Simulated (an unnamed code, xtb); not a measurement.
One start relaxed at several levels (xtb for GFN2-xTB, else the unnamed code in def2-TZVP; correlated levels with the program's default frozen cores; the unnamed code runs restricted): Ga2H6, start arrangement: two intended bridges, planar ring.

```xyz
8

Ga    -0.3546    -0.7517    -0.7912
Ga     0.3546     0.7517     0.7912
H     -1.8492    -1.0245    -0.9716
H      0.6672    -1.4811    -1.6657
H     -0.6672     1.4811     1.6657
H      1.8492     1.0245     0.9716
H     -0.0628     0.8747    -0.8029
H      0.0628    -0.8747     0.8029
```
Charge 0, spin multiplicity 1.

MP2 started from a stationary point reached with PBE-D3(BJ)/def2-TZVP. The start has about D2h symmetry, which a relaxation tends to keep; saddle points are then followed down their imaginary modes, and whether a run stops on one can hang on numerical noise. Bonds are judged by distance (1.2 times the sum of covalent radii, 1.32 for bridging hydrogen, 1.5 where pieces are held stiffly; atoms across a flat four-ring of two O, N, S or halogen bridges, and doubly bridged s-block atoms, are not joined).

```tsv
level	first stationary point	lowering from it (kcal/mol)	final structure	point group	Ga–Ga bonds (Å)	Ga–H bonds (Å)	lowest mode (cm⁻¹)	rough cost (core-s, shared machine)
GFN2-xTB	saddle of order 2, 178i, 130i cm⁻¹	1.8	three-dimensional, 7 bonds (2 Ga with 4 neighbours)	C2	2.698	1.560 to 1.644	130	-
PBE-D3(BJ)	minimum	0.0	network as at the start; three-dimensional, 9 bonds (2 Ga with 5 neighbours, 2 H with 2 neighbours)	D2h	2.607	1.562 to 1.764	204	40
MP2	minimum	0.0	network as at the start; three-dimensional, 9 bonds (2 Ga with 5 neighbours, 2 H with 2 neighbours)	D2h	?	?	?	100 (from a pre-relaxed start)
```

**Question.** Estimate the withheld MP2 entries.

**Answer.** 
- MP2, Ga–Ga bonds (Å): 2.570
- MP2, Ga–H bonds (Å): 1.545 to 1.743
- MP2, lowest mode (cm⁻¹): 219
